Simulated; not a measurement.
The numbers below are computed, except where a source is named.
Q: Coulomb parameter of the 4f shell of the europium ion Eu3+ in the model configuration [Xe] 4f5 5d1, as a second difference U = [E(n + 0.5) + E(n - 0.5) - 2 E(n)] / (0.5)^2 with all orbitals relaxed. "Bare": the charge of the atom changes with n. "Screened": the 5d shell takes up the change at fixed total charge, which measures U(4f,4f) + U(5d,5d) - 2 U(4f,5d). Code: a radial shooting solver on a logarithmic mesh with Libxc functionals. Model: scalar-relativistic Kohn-Sham, PBEsol, spin-unpolarised, spherical densities, finite nucleus; Fermi nuclear charge, rms radius 5.1115 fm. Estimate both.

A: U(bare) = 19.465 eV, U(screened by 5d) = 5.546 eV, against the Slater integral F0(4f,4f) = 30.305 eV with frozen orbitals.

Cost: 5 timed runs behind this took 0.12 s of wall time each, on one thread (processor not recorded).
